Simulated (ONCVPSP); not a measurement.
**hydrogen (H): ONCV pseudisation with LDA (Perdew-Zunger), scalar-relativistic reference atom.**

ONCVPSP 4.0.1 input, shortened (lines: element, Z, core and valence counts, functional; n l f; lmax; l rc ep ncon nbas qcut; lloc lpopt rc5 dvloc0; l nproj debl; icmod fcfact rcfact), LDA (Perdew-Zunger), scalar-relativistic:

```
  H 1.00    0    1        3      upf
    1    0    1.00
    1
    0    0.95    0.00    4    7    5.80
    1    0.70    0.26    4    7   13.00
    4    5    0.70    4.00
    0    2    0.60
    1    1    2.30
    0    0.00    0.00
```

All-electron outer shells of the reference configuration (LDA (Perdew-Zunger), scalar-relativistic, ld1.x):

| shell | level (eV) | outermost node (bohr) | outermost maximum (bohr) |
| --- | --- | --- | --- |
| 1s | -6.36 | – | 1.05 |

Results:

```
Cutoffs needed : 18 Ha and 98 Ha (the cutoffs (Ha) at which the residual kinetic energy of the hardest occupied pseudo-wave falls to 1 and 0.1 mHa per electron)
Ghost test     : no bound ghost flagged; no localised positive-energy state flagged
```

Generation and tests took about 0.95 s on one core of a shared server CPU.
